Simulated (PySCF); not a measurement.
Finite-field polarisability of Po- (polonium, charge -1)

[Xe] 4f14 5d10 6s2 6p5, 2P determinant. Calculation: PySCF 2.14, in x2c-TZVPPall with one added diffuse shell each of s, p, d, f type (12s8p7d4f, 99 functions); the spin-free X2C one-electron Hamiltonian (Gaussian nucleus). Frozen: [Xe] 4f14 5d10. Energy changes in a uniform field (μhartree):

| axis | F (au) | HF | MP2 | CCSD | CCSD(T) |
| --- | --- | --- | --- | --- | --- |
| x | 0.0016 | -97.812 | -105.570 | -105.307 | -107.416 |
| x | 0.0032 | -391.391 | -422.439 | -421.399 | -429.842 |
| y | 0.0015 | -105.296 | -113.030 | -113.229 | -115.649 |
| y | 0.003 | -421.364 | -452.286 | -453.117 | -462.800 |
| z | 0.0015 | -105.297 | -113.030 | -113.229 | -115.649 |
| z | 0.003 | -421.365 | -452.286 | -453.118 | -462.801 |

(1) Derive α along x at CCSD(T) from the two fields.

(2) And the mean polarisability at each level?

The polarisability of an anion needs two sets of diffuse s and p functions; this basis lacks them, so these values show the method and not the converged property.

Spin-orbit coupling, absent here, splits the open shell strongly.

Results:

(1) With ΔE = −αF²/2 − γF⁴/24, α = −(16 ΔE(F) − ΔE(2F))/(6F²) = 83.91 bohr³.

(2) HF 87.86, MP2 94.46, CCSD 94.51, CCSD(T) 96.49 bohr³.
